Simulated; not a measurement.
MoCp(NO)2H (C5H6MoN2O2), relaxed as a singlet with RKS PBE0-D4/def2-SVP, starting from the GFN2-xTB geometry. Force threshold 0.02 eV/Å.

In the def2 sets Mo takes a core potential; there is no spin–orbit coupling. The relaxation made no stability test and no search for a lower SCF solution.

Start:

```tsv
atom	x (Å)	y (Å)	z (Å)
Mo1	0.383	-0.789	0.263
C2	0.619	1.535	0.239
C3	-0.724	1.224	0.578
C4	-1.317	0.576	-0.525
C5	-0.346	0.483	-1.557
C6	0.838	1.092	-1.086
H7	1.274	2.198	0.798
H8	-1.246	1.575	1.461
H9	-2.371	0.347	-0.633
H10	-0.549	0.211	-2.590
H11	1.715	1.310	-1.685
N12	-0.369	-2.358	-0.007
O13	-0.972	-3.357	-0.157
N14	0.600	-1.237	1.952
O15	0.637	-1.492	3.100
H16	1.828	-1.316	-0.152
```

| step | energy (eV) | largest force component (eV/Å) | SCF passes |
| --- | --- | --- | --- |
| 1 | -14188.2899 | 2.726 | 22 |
| 2 | -14188.6900 | 0.826 | 34 |
| 3 | -14188.7570 | 0.406 | 27 |
| 4 | -14188.7660 | 0.145 | 26 |
| 5 | -14188.7685 | 0.076 | 27 |
| 6 | -14188.7707 | 0.031 | 26 |
| 7 | -14188.7709 | 0.031 | 29 |
| 8 | -14188.7710 | 0.013 | 29 |

Force components are those of the run's own axes.

End:

```xyz
16

Mo    0.253   -0.776    0.318
C     0.589    1.575    0.238
C    -0.781    1.327    0.545
C    -1.370    0.678   -0.573
C    -0.366    0.525   -1.572
C     0.840    1.078   -1.068
H     1.313    2.066    0.887
H    -1.289    1.601    1.469
H    -2.411    0.367   -0.657
H    -0.501    0.070   -2.553
H     1.792    1.118   -1.594
N    -0.427   -2.414   -0.051
O    -0.931   -3.425   -0.319
N     0.644   -1.213    2.031
O     0.854   -1.422    3.154
H     1.792   -1.155   -0.256
```

By distances, no bond broke or formed. The bond that changes most is Mo1–H16, from 1.59 to 1.69 Å (atoms count from 1).

No frequencies were taken in this run, so the end may be a saddle point.

Hardware: 4 threads of Arm Neoverse V2 on a shared host. Wall time 42 s, peak host memory 0.65 GiB.
